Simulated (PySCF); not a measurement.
NMR parameters of Mo(CNMe)(CO)5

Mo(CNMe)(CO)5, C7H3MoNO5, point group Cs.

Cartesian coordinates in Å; atom numbers follow the order of the lines, from 1:
```xyz
17

Mo   -0.0076    0.0016   -1.1833
C    -0.0043    0.0007    0.9244
N    -0.0042   -0.0001    2.0953
C     0.0101   -0.0011    3.4986
H     0.5371    0.8887    3.8740
H     0.5235   -0.8993    3.8729
H    -1.0183    0.0069    3.8899
C    -0.0085   -0.0011   -3.2141
O    -0.0076   -0.0049   -4.3598
C     2.0390   -0.0095   -1.1738
O     3.1829   -0.0164   -1.1688
C    -2.0539    0.0126   -1.1695
O    -3.1980    0.0165   -1.1594
C     0.0064    2.0478   -1.1747
O     0.0132    3.1918   -1.1657
C    -0.0181   -2.0454   -1.1675
O    -0.0201   -3.1893   -1.1585
```

GIAO calculations in PySCF on the PBE0-D3(BJ)/def2-SVP structure: isolated species, scalar relativity only through the core potential, equivalent atoms averaged; basis pcSseg-1 (def2-TZVP on Mo).

**Question.** Give the isotropic shieldings (ppm) with PBE0, wB97X-D.

**Answer.** 
```csv
atoms,environment,PBE0,wB97X-D
O9,oxygen bonded to C,-87.9,-89.9
O11/O13/O15/O17,oxygen bonded to C,-85.9,-88.2
N3,nitrogen bonded to 2 C,83.4,79.9
C8,"carbon bonded to Mo, O",-33.9,-36.3
C10/C12/C14/C16,"carbon bonded to Mo, O",-32.9,-35.2
C2,"carbon bonded to Mo, N",10.0,7.6
C4,"carbon bonded to N, 3 H",157.3,156.8
H5/H6/H7,hydrogen on a carbon bonded to N,27.94,28.12
HOMO–LUMO gap (eV),–,5.16,8.35
```

**Question.** And the chemical shifts, against references computed in the same way?

**Answer.** 
```json
{"atoms": "O9", "nucleus, reference": "¹⁷O, H2O", "PBE0": "422.4", "wB97X-D": "423.1"}
{"atoms": "O11/O13/O15/O17", "nucleus, reference": "¹⁷O, H2O", "PBE0": "420.5", "wB97X-D": "421.4"}
{"atoms": "N3", "nucleus, reference": "¹⁵N, NH3", "PBE0": "182.2", "wB97X-D": "184.1"}
{"atoms": "C8", "nucleus, reference": "¹³C, TMS", "PBE0": "218.3", "wB97X-D": "220.8"}
{"atoms": "C10/C12/C14/C16", "nucleus, reference": "¹³C, TMS", "PBE0": "217.3", "wB97X-D": "219.7"}
{"atoms": "C2", "nucleus, reference": "¹³C, TMS", "PBE0": "174.4", "wB97X-D": "176.9"}
{"atoms": "C4", "nucleus, reference": "¹³C, TMS", "PBE0": "27.1", "wB97X-D": "27.7"}
{"atoms": "H5/H6/H7", "nucleus, reference": "¹H, TMS", "PBE0": "3.33", "wB97X-D": "3.26"}
```

**Question.** Which part of the shielding of O9 depends on the functional?

**Answer.** Diamagnetic: PBE0 400, wB97X-D 400 ppm; paramagnetic: PBE0 -488, wB97X-D -490 ppm. The diamagnetic part, set mainly by inner electrons, hardly moves; the paramagnetic part goes with low-lying magnetically allowed excitations and carries the spread.

Mo is described by an effective core potential, so it has no shielding of its own here; spin–orbit effects on the atoms bonded to it, which can be large, are absent, and the values of these neighbours are rough. Unscaled 17O shifts of doubly bonded oxygen tend to come out too high, by tens of ppm or more. Experimental scales use liquid or dissolved standards, which lie at an offset from isolated NH3 (liquid NH3: subtract about 20 ppm) and H2O (liquid H2O: subtract about 36 ppm). Unscaled 15N shifts of sp2 nitrogen come out 20 to 40 ppm too high even then.

Wall time of the runs with 17 atoms in the input: wB97X-D/pcSseg-1 Mo:def2-TZVP NMR shielding, 51 s; PBE0/pcSseg-1 Mo:def2-TZVP NMR shielding, 56 s. They ran on 2 threads of Intel Xeon 6975P-C. Each time covers all that its run computed. The hosts were shared with other jobs, which can slow a run.
